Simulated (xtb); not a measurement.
xtb input (GFN2-xTB):

```bash
xtb mol.xyz --gfn 2 --sp --chrg 0 --uhf 3
```
mol.xyz:
```
2

Hf    -0.00000000    -0.00000000    -0.02567565
H      0.00000000     0.00000000     1.84864666
```

Output:

```
           -------------------------------------------------
          |                Calculation Setup                |
           -------------------------------------------------

           -------------------------------------------------
          |                 G F N 2 - x T B                 |
           -------------------------------------------------

        Reference                      10.1021/acs.jctc.8b01176
      * Hamiltonian:
        H0-scaling (s, p, d)           1.850000    2.230000    2.230000
        zeta-weighting                 0.500000
      * Dispersion:
        s8                             2.700000
        a1                             0.520000
        a2                             5.000000
        s9                             5.000000
      * Repulsion:
        kExp                           1.500000    1.000000
        rExp                           1.000000
      * Coulomb:
        alpha                          2.000000
        third order                    shell-resolved
        anisotropic                    true
        a3                             3.000000
        a5                             4.000000
        cn-shift                       1.200000
        cn-exp                         4.000000
        max-rad                        5.000000

          ...................................................
          :                      SETUP                      :
          :.................................................:
          :  # basis functions                  11          :
          :  # atomic orbitals                  10          :
          :  # shells                            4          :
          :  # electrons                         5          :
          :  max. iterations                   250          :
          :  Hamiltonian                  GFN2-xTB          :
          :  restarted?                      false          :
          :  GBSA solvation                  false          :
          :  PC potential                    false          :
          :  electronic temp.          300.0000000     K    :
          :  accuracy                    1.0000000          :
          :  -> integral cutoff          0.2500000E+02      :
          :  -> integral neglect         0.1000000E-07      :
          :  -> SCF convergence          0.1000000E-05 Eh   :
          :  -> wf. convergence          0.1000000E-03 e    :
          :  Broyden damping             0.4000000          :
          :  net charge                          0          :
          :  unpaired electrons                  3          :
          ...................................................

 iter      E             dE          RMSdq      gap      omega  full diag
   1     -1.7662323 -0.176623E+01  0.115E+01    0.06       0.0  T
   2     -1.7811582 -0.149258E-01  0.107E+01    0.02       1.0  T
   3     -1.7827438 -0.158565E-02  0.940E+00    0.00       1.0  T
   4     -1.7868445 -0.410065E-02  0.517E+00    0.10       1.0  T
   5     -1.7870689 -0.224443E-03  0.128E+00    0.15       1.0  T
   6     -1.7872151 -0.146222E-03  0.619E-01    0.13       1.0  T
   7     -1.7872127  0.237262E-05  0.780E-01    0.14       1.0  T
   8     -1.7872265 -0.137493E-04  0.155E-01    0.13       1.0  T
   9     -1.7872267 -0.160466E-06  0.254E-02    0.13       2.8  T
  10     -1.7872267 -0.186451E-07  0.224E-02    0.13       3.2  T
  11     -1.7872267 -0.138443E-07  0.127E-03    0.13      55.9  T
  12     -1.7872267 -0.559561E-10  0.244E-04    0.13     289.3  T
  13     -1.7872267 -0.213547E-10  0.136E-05    0.13    5214.2  T

   *** convergence criteria satisfied after 13 iterations ***

         #    Occupation            Energy/Eh            Energy/eV
      -------------------------------------------------------------
         1        2.0000           -0.5214376             -14.1890
         2        1.0000           -0.3601213              -9.7994
         3        0.9313           -0.3474236              -9.4539
         4        0.9313           -0.3474236              -9.4539 (HOMO)
         5        0.0687           -0.3424705              -9.3191 (LUMO)
         6        0.0687           -0.3424705              -9.3191
         7                         -0.3153959              -8.5824
         8                         -0.1072929              -2.9196
         9                         -0.1072929              -2.9196
        10                          0.2695339               7.3344
      -------------------------------------------------------------
                  HL-Gap            0.0049531 Eh            0.1348 eV
             Fermi-level           -0.3928632 Eh          -10.6904 eV

 SCC (total)                   0 d,  0 h,  0 min,  0.001 sec
 SCC setup                      ...        0 min,  0.000 sec (  4.315%)
 Dispersion                     ...        0 min,  0.000 sec (  1.411%)
 classical contributions        ...        0 min,  0.000 sec (  0.763%)
 integral evaluation            ...        0 min,  0.000 sec ( 13.744%)
 iterations                     ...        0 min,  0.001 sec ( 67.803%)
 molecular gradient             ...        0 min,  0.000 sec (  7.488%)
 printout                       ...        0 min,  0.000 sec (  3.914%)

         :::::::::::::::::::::::::::::::::::::::::::::::::::::
         ::                     SUMMARY                     ::
         :::::::::::::::::::::::::::::::::::::::::::::::::::::
         :: total energy              -1.785906854654 Eh    ::
         :: gradient norm              0.051109793218 Eh/a0 ::
         :: HOMO-LUMO gap              0.134780604060 eV    ::
         ::.................................................::
         :: SCC energy                -1.787226685870 Eh    ::
         :: -> isotropic ES           -0.009143387469 Eh    ::
         :: -> anisotropic ES         -0.001802222348 Eh    ::
         :: -> anisotropic XC         -0.013182029409 Eh    ::
         :: -> dispersion             -0.000258910991 Eh    ::
         :: repulsion energy           0.001319831217 Eh    ::
         :: add. restraining           0.000000000000 Eh    ::
         :: total charge               0.000000000000 e     ::
         :::::::::::::::::::::::::::::::::::::::::::::::::::::

           -------------------------------------------------
          |                Property Printout                |
           -------------------------------------------------

    * Orbital Energies and Occupations

         #    Occupation            Energy/Eh            Energy/eV
      -------------------------------------------------------------
         1        2.0000           -0.5214376             -14.1890
         2        1.0000           -0.3601213              -9.7994
         3        0.9313           -0.3474236              -9.4539
         4        0.9313           -0.3474236              -9.4539 (HOMO)
         5        0.0687           -0.3424705              -9.3191 (LUMO)
         6        0.0687           -0.3424705              -9.3191
         7                         -0.3153959              -8.5824
         8                         -0.1072929              -2.9196
         9                         -0.1072929              -2.9196
        10                          0.2695339               7.3344
      -------------------------------------------------------------
                  HL-Gap            0.0049531 Eh            0.1348 eV
             Fermi-level           -0.3928632 Eh          -10.6904 eV

     #   Z          covCN         q      C6AA      α(0)
     1  72 Hf       0.823    -0.124  1165.913    94.114
     2   1 H        0.823     0.124     1.601     1.985

 Mol. C6AA /au·bohr⁶  :       1245.986479
 Mol. C8AA /au·bohr⁸  :     239488.987064
Note: The following floating-point exceptions are signalling: IEEE_DENORMAL
normal termination of xtb
 Mol. α(0) /au        :         96.099443

Wiberg/Mayer (AO) data.
largest (>0.10) Wiberg bond orders for each atom

 ---------------------------------------------------------------------------
     #   Z sym  total        # sym  WBO       # sym  WBO       # sym  WBO
 ---------------------------------------------------------------------------
     1  72 Hf   0.967 --     2 H    0.967
     2   1 H    0.967 --     1 Hf   0.967
 ---------------------------------------------------------------------------

Topologies differ in total number of bonds
Writing topology from bond orders to xtbtopo.mol

molecular dipole:
                 x           y           z       tot (Debye)
 q only:        0.000       0.000       0.440
   full:       -0.000      -0.000      -0.872       2.217
molecular quadrupole (traceless):
                xx          xy          yy          xz          yz          zz
 q only:       -0.758       0.000      -0.758       0.000       0.000       1.516
  q+dip:       -1.480       0.000      -1.480       0.000       0.000       2.960
   full:        0.304       0.000       0.304      -0.000      -0.000      -0.607

           -------------------------------------------------
          | TOTAL ENERGY               -1.785906854654 Eh   |
          | GRADIENT NORM               0.051109793218 Eh/α |
          | HOMO-LUMO GAP               0.134780604060 eV   |
           -------------------------------------------------

------------------------------------------------------------------------
------------------------------------------------------------------------
 total:
 SCF:
```
